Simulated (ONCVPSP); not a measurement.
# Ba (Z = 56): ONCV pseudisation with PBE, fully relativistic reference atom.

* Element: Ba (Z = 56)
* Generator: ONCVPSP 4.0.1
* Type: optimised norm-conserving Vanderbilt (ONCV)
* Functional: PBE
* Relativity: fully relativistic
* Frozen core: [Xe]
* Valence charge: 2
* Reference configuration: 6s0.5 (charge +1.5)
* Partial waves: 6s: rc 3.00 bohr, ncon 4, nbas 8, qcut 1.8 1/bohr, 2 projectors, debl 2.4 Ha; p scattering state at 0.17 Ha: rc 2.50 bohr, ncon 5, nbas 9, qcut 3.3 1/bohr, 3 projectors, debl 2.9 Ha; d scattering state at 0.04 Ha: rc 2.45 bohr, ncon 5, nbas 8, qcut 3.4 1/bohr, 2 projectors, debl 3.6 Ha
* Local potential: polynomial inside 1.85 bohr (lpopt 5, dvloc0 0 Ha)
* Core correction: none

Open shells are filled in proportion to 2j + 1.

All-electron outer shells of the reference configuration (PBE, scalar-relativistic, ld1.x):

```csv
shell,level (eV),outermost node (bohr),outermost maximum (bohr)
6s,-9.96,1.94,3.71
```

Problem. Is a potential produced?

Solution. No. ONCVPSP 4.0.1 stopped with "optimize: ERROR ps0norm > uunorm, code will stop": the continuity conditions at rc already need more norm inside rc than the all-electron wave has, so norm conservation cannot be met. It happened in the s channel.

The ONCVPSP run behind this lasted 0.41 s of wall time on one thread (processor not recorded).
